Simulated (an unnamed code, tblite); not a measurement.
Removing and adding an electron: Cu(NCMe)H (C₂H₄CuN). The state is a singlet with charge 0. Geometry: B3LYP-D4/def2-SVP. The unnamed code, gas phase; energy differences of separate SCF runs; the oxidised species was run as a doublet alone; the reduced species was run as a doublet alone.

```xyz
8

Cu    0.4306    0.5590    2.7323
N     0.1397    0.1919    0.8996
C    -0.0359   -0.0405   -0.2198
C    -0.2564   -0.3326   -1.6270
H    -0.8381   -1.2611   -1.7326
H     0.7084   -0.4558   -2.1422
H    -0.8111    0.4915   -2.1009
H     0.6629    0.8476    4.1906
```

The xTB rows come from tblite.

```csv
level,−HOMO (eV),vertical IE (eV),−LUMO (eV),vertical EA (eV),HOMO–LUMO gap (eV),IE − EA (eV),remarks
GFN2-xTB,8.18,12.80,6.95,3.12,1.24,9.68,–
PBE-D4/def2-TZVPD,4.72,–,1.70,-0.35,3.02,–,HOMO above zero (-1 doublet)
r2SCAN-D4/def2-TZVP,4.74,7.95,1.38,–,3.35,–,–
PBE0-D4/def2-TZVPD,5.69,–,0.76,-0.39,4.92,–,HOMO above zero (-1 doublet)
```

Problem. Estimate the rows for GFN1-xTB, PBE-D4/def2-TZVP, r2SCAN-D4/def2-TZVPD, PBE0-D4/def2-TZVP.

Solution. 
| level | −HOMO (eV) | vertical IE (eV) | −LUMO (eV) | vertical EA (eV) | HOMO–LUMO gap (eV) | IE − EA (eV) | remarks |
| --- | --- | --- | --- | --- | --- | --- | --- |
| GFN1-xTB | 10.16 | 13.17 | 7.65 | 4.11 | 2.52 | 9.06 | – |
| PBE-D4/def2-TZVP | 4.71 | 8.13 | 1.61 | – | 3.10 | – | – |
| r2SCAN-D4/def2-TZVPD | 4.74 | – | 1.47 | -0.45 | 3.27 | – | HOMO above zero (-1 doublet) |
| PBE0-D4/def2-TZVP | 5.68 | 7.84 | 0.63 | – | 5.05 | – | – |

   A HOMO above zero means that the electron is unbound at that level or that self-interaction error raises the level; the energy of removing that electron tells which. Raw xTB energy differences between charge states are shifted by several eV; the methods need an empirical correction for them. A negative affinity means that the extra electron isn't bound; its size then hangs on the basis.

Run times (inputs of 8 atoms), wall time on Arm Neoverse V2: PBE0-D4/def2-TZVP single point in the unnamed code (2 runs), 2 to 2.7 s each on 4 threads; PBE-D4/def2-TZVPD single point in the unnamed code (2 runs), 1.5 to 7.5 s each on 4 threads; r2SCAN-D4/def2-TZVPD single point in the unnamed code (2 runs), 2.9 to 15 s each on 4 threads. The times give a sense of scale, and aren't a controlled comparison. The hosts were shared, and the unnamed code was a development build.
